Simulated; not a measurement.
Input for the program:
Input:
```yaml
crystal:
  periodic: [false, false, false]
  atoms:
    - {symbol: C, position_ang: [1.59120474, -0.30906457, -0.07423518]}
    - {symbol: C, position_ang: [0.14127741, -0.74696820, -0.19413812]}
    - {symbol: S, position_ang: [-1.00497093, 0.59920090, 0.15218980]}
    - {symbol: H, position_ang: [1.79862002, 0.04821331, 0.93193225]}
    - {symbol: H, position_ang: [2.24903285, -1.14856825, -0.29044018]}
    - {symbol: H, position_ang: [1.80540898, 0.49349823, -0.77641106]}
    - {symbol: H, position_ang: [-0.08762157, -1.54584703, 0.51354516]}
    - {symbol: H, position_ang: [-0.08079833, -1.09831398, -1.20342314]}
basis:
  gaussian:
    orbitals: STO-3G
magnetization: {spin_polarized: true, initial_magnetization: 1}
correlation: {method: ccsd_t}
```

### Question
Estimate the total energy that CCSD(T)/STO-3G run with an electronic-structure code returns for this input.

### Answer
-471.0333 Eh

### Question
Estimate the coupled-cluster correlation energy (without the perturbative part) that CCSD(T)/STO-3G returns for this input.

### Answer
-0.1543 Eh

### Question
What T1 diagnostic does CCSD(T)/STO-3G give?

### Answer
0.004

### Question
What number of basis functions does CCSD(T)/STO-3G give?

### Answer
24

### Question
What is the computed SCF-reference <S^2> (CCSD(T)/STO-3G)?

### Answer
0.754

### Question
What MP2 correlation energy does CCSD(T)/STO-3G give?

### Answer
-0.1154 Eh
